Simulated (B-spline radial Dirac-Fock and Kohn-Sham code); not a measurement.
# Po⁷⁶⁺: scattering cross sections and density moments

System: Po⁷⁶⁺, configuration [He] 2s2 2p4.

Model: relativistic Hartree-Fock (Dirac-Fock) wave functions, averaged over the configuration. Program: a B-spline atomic structure program.

```
Sum of ⟨r⟩                          : 0.3864 bohr
Sum of ⟨r²⟩                         : 0.02632 bohr²
Sum of ⟨1/r⟩                        : 355.87 per bohr
Langevin diamagnetic susceptibility : -0.0208 × 10⁻⁶ cm³/mol
Lamb shielding (α²/3)Σ⟨1/r⟩         : 6317 ppm
```

Coherent scattering is the Thomson cross section weighted by f₀², without anomalous dispersion; incoherent scattering is Klein-Nishina weighted by S. The Lamb formula is the non-relativistic shielding expression. Electron correlation is left out. A dash stands where the photon energy is too low for the approximation behind that column; near and below the binding energies the other columns are rough too.

```
hν (keV)  coherent (b)  incoherent (b)  incoherent per electron (b)
       2         42.55               –                            –
       5         42.41               –                            –
  8.0478         42.14               –                            –
 17.4793         40.61               –                            –
      20         40.03               –                            –
      30         37.20               –                            –
     500         1.394           1.997                        0.250
    1000        0.3928           1.587                        0.198
```

Values without a named source are computed, but for edge energies of neutral atoms, which are taken from tables.
